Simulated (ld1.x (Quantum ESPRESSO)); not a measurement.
**Scattering properties, PAW potential for Cf (Z = 98)**

ld1.x (Quantum ESPRESSO) 7.5 input, shortened:

```
&input
   title='Cf', zed=98., rel=2, dft='PBESOL', iswitch=3,
   config='[Rn] 5f9 6d0 7s0 7p0', rel_dist='average'
 /
 &inputp
   pseudotype=3, lpaw=.true., tm=.true., lloc=-1, rcloc=3.10,
   nlcc=.true.,
   which_augfun='BESSEL', rmatch_augfun=0.75
 /
8
7S  1  0   0.00   0.00  2.20  2.50  0.0
7S  1  0   0.00   1.30  2.20  2.50  0.0
7P  2  1   0.00   0.00  2.80  3.60  0.0
7P  2  1   0.00  -0.30  2.80  3.60  0.0
6D  3  2   0.00   0.00  2.30  2.65  0.0
6D  3  2   0.00  -1.40  2.30  2.65  0.0
5F  4  3   9.00   0.00  0.80  0.95  0.0
5F  4  3   0.00  -1.05  0.80  0.95  0.0
 &test
   configts(1)='5f9 6d0 7s0 7p0'
 /
```

Open shells are filled in proportion to 2j + 1 (rel_dist='average').

The phase is arctan(r·u′/u) with u = r·R(r), unwrapped; energies in Ry, scanned from -4 to 5 Ry. A pole is an energy at which the radial function vanishes at the test radius. The pseudo phase is shifted by a multiple of π to meet the all-electron one at the reference energy, and phase errors are pseudo minus all-electron; the curves can meet again beyond the range given. Levels narrower than the energy grid can be missing from the lists of poles.

Question: For each channel, where are the poles, and over which energies does the pseudopotential scatter like the atom?

Answer:

| channel | radius (bohr) | reference energy (Ry) | poles, all-electron | poles, pseudo | unbroken range about the reference energy with phases within 0.05 rad | phase error 1 Ry above the reference energy (rad) |
| --- | --- | --- | --- | --- | --- | --- |
| s | 3.89 | -1.74 | -1.26, 2.81 | -1.25, 2.81 | the whole range | +0.000 |
| p1/2 | 3.89 | -1.36 | -0.57, 3.66 | -0.57, 1.60, 4.32 | below 0.8 | -0.000 |
| p3/2 | 3.89 | -1.19 | -3.52, -0.02, 4.54 | -0.02, 0.42, 4.30 | -3.4 to 0.3 | -0.000 |
| d3/2 | 3.89 | -1.76 | -1.62, 1.45 | -1.62, 1.47 | below 3.0 | +0.000 |
| d5/2 | 3.89 | -1.68 | -1.51, 1.60 | -1.51, 1.59 | below 3.5 | -0.000 |
| f7/2 | 3.89 | -2.34 | -2.33, 0.48, 4.08 | -2.33, 0.50, 4.42 | below 1.6 | +0.000 |

The ghost test of this file was not conclusive.

Phases in the p1/2 channel:

| E (Ry) | all-electron | pseudo |
| --- | --- | --- |
| -4.00 | 1.403 | 1.401 |
| -3.76 | 1.393 | 1.391 |
| -3.52 | 1.381 | 1.379 |
| -3.28 | 1.366 | 1.365 |
| -3.04 | 1.348 | 1.347 |
| -2.80 | 1.323 | 1.322 |
| -2.56 | 1.289 | 1.288 |
| -2.32 | 1.237 | 1.236 |
| -2.08 | 1.146 | 1.145 |
| -1.84 | 0.946 | 0.945 |
| -1.60 | 0.301 | 0.301 |
| -1.36 | -0.890 | -0.890 |
| -1.12 | -1.317 | -1.317 |
| -0.88 | -1.471 | -1.471 |
| -0.64 | -1.553 | -1.553 |
| -0.40 | -1.609 | -1.609 |
| -0.16 | -1.656 | -1.656 |
| 0.08 | -1.702 | -1.702 |
| 0.32 | -1.755 | -1.757 |
| 0.56 | -1.827 | -1.837 |
| 0.80 | -1.946 | -1.994 |
| 1.04 | -2.205 | -2.552 |
| 1.28 | -2.949 | -4.163 |
| 1.52 | -3.942 | -4.628 |
| 1.76 | -4.316 | -4.880 |
| 2.00 | -4.466 | -5.489 |
| 2.24 | -4.545 | -7.129 |
| 2.48 | -4.595 | -7.527 |
| 2.72 | -4.630 | -7.651 |
| 2.96 | -4.657 | -7.714 |
| 3.20 | -4.678 | -7.755 |
| 3.44 | -4.697 | -7.784 |
| 3.68 | -4.713 | -7.807 |
| 3.92 | -4.729 | -7.826 |
| 4.16 | -4.745 | -7.843 |
| 4.40 | -4.761 | -7.859 |
| 4.64 | -4.778 | -7.875 |
| 4.88 | -4.797 | -7.891 |

The run behind this took 2.6 s of wall time on one thread (processor not recorded).
